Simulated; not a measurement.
A geometry optimisation was started from the structure below. Ge2H8Si (intended: SMILES [GeH3][SiH2][GeH3]), torsions set: H4-Ge1-Si2-Ge3 = 120 deg, Ge1-Si2-Ge3-H9 = -120 deg.

```xyz
11

Ge     1.4761     1.0200    -0.6794
Si    -0.1516    -0.6212    -0.7463
Ge    -1.3638    -0.5684     1.2223
H      2.8751     0.3659    -0.8103
H      1.2520     2.0108    -1.8501
H      1.3802     1.7811     0.6674
H      0.4850    -1.9381    -0.8957
H     -1.0508    -0.3748    -1.8833
H     -1.2343    -1.9362     1.9397
H     -2.8543    -0.2938     0.8981
H     -0.8137     0.5548     2.1378
```
Charge 0, spin multiplicity 1.

Q: Describe the outcome of relaxing it with PBE-D3(BJ)/def2-TZVP, restricted.

A: After 8 energy evaluations the energy has fallen by 2.75 kcal/mol and the intended bonds are there. The end point (C2v): saddle of order 2, 86i, 84i cm⁻¹. The set torsions now read 120, -120°. The lowest imaginary mode moves mainly H5, H4, H10, H9, H6. The symmetry of the start probably held the run here.
Pushed off the saddle, the structure relaxes by a further 1.51 kcal/mol and now the bonds are those of the previous point (now against before: another conformation, Ge–Si–Ge–H torsions 59/60/180° against 0/120°). The end point (C2v): minimum. The set torsions now read 60, -59°.

Final geometry:
```xyz
11

Ge     1.6146     0.9498    -0.6851
Si    -0.3950    -0.3276    -0.8644
Ge    -1.3428    -0.7072     1.2944
H      2.6473     0.2008     0.1917
H      2.2495     1.2081    -2.0732
H      1.3209     2.3172    -0.0214
H     -0.0966    -1.6418    -1.5188
H     -1.3802     0.4058    -1.7223
H     -0.3390    -1.4708     2.1918
H     -2.6462    -1.5377     1.2046
H     -1.6706     0.6422     1.9785
```

Bonds are judged by distance (1.2 times the sum of covalent radii, 1.32 for bridging hydrogen, 1.5 where pieces are held stiffly; atoms across a flat four-ring of two O, N, S or halogen bridges, and doubly bridged s-block atoms, are not joined).
